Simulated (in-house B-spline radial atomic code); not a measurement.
What moves the levels of Th+ ([Rn] 6d1 7s2)? Computed with a radial B-spline atomic code at the basis-set limit: Dirac-Hartree-Fock, average of configuration, Fermi nucleus of rms radius 5.7848 fm.

Baseline run (computed): total energy -26510.2990 hartree, 1s1/2 at -4058.703 hartree, 7s1/2 at -11.531 eV with <r> = 3.878 bohr.

Scaling the speed of light c (a factor of 100 is close to the non-relativistic limit):

```json
{"c/c0": "0.95", "ΔE (hartree)": "-310.49", "7s1/2 level (eV)": "-11.7611", "7s1/2 <r> (bohr)": "3.816"}
{"c/c0": "0.98", "ΔE (hartree)": "-115.97", "7s1/2 level (eV)": "-11.6156", "7s1/2 <r> (bohr)": "3.855"}
{"c/c0": "1.02", "ΔE (hartree)": "106.52", "7s1/2 level (eV)": "-11.4541", "7s1/2 <r> (bohr)": "3.9"}
{"c/c0": "1.5", "ΔE (hartree)": "1322.7", "7s1/2 level (eV)": "-10.6567", "7s1/2 <r> (bohr)": "4.151"}
{"c/c0": "100", "ΔE (hartree)": "2152", "7s1/2 level (eV)": "-10.1869", "7s1/2 <r> (bohr)": "4.325"}
```

Changing the nucleus:

```csv
nucleus,ΔE (eV)
Gaussian nucleus of rms radius 5.7848 fm,-3.68
uniform spherical nucleus of rms radius 5.7848 fm,0.754
Gaussian nucleus of rms radius 0.01 fm,-390
Fermi nucleus of rms radius 5.6691 fm,-11.6
Fermi nucleus of rms radius 5.9005 fm,11.7
```

A larger nucleus binds the electrons less, roughly as the density at the nucleus times the change of the nuclear <r²>. At equal rms radius the shape enters only through higher moments. A radius of 0.01 fm is nearly a point.

**Question.** The nuclear charge is raised by 0.1. What does the Hellmann-Feynman theorem predict for the energy, and what is found?

**Answer.** dE/dZ ≈ -Σ<1/r>, which is -755.718 at the start and -757.158 at the end; their mean times 0.1 is -75.644 hartree, and the two runs differ by -75.631 hartree.

Time and hardware: 12 timed runs behind this took 1.8 to 4.6 s of wall time each (median 2.4 s), on one thread (processor not recorded).
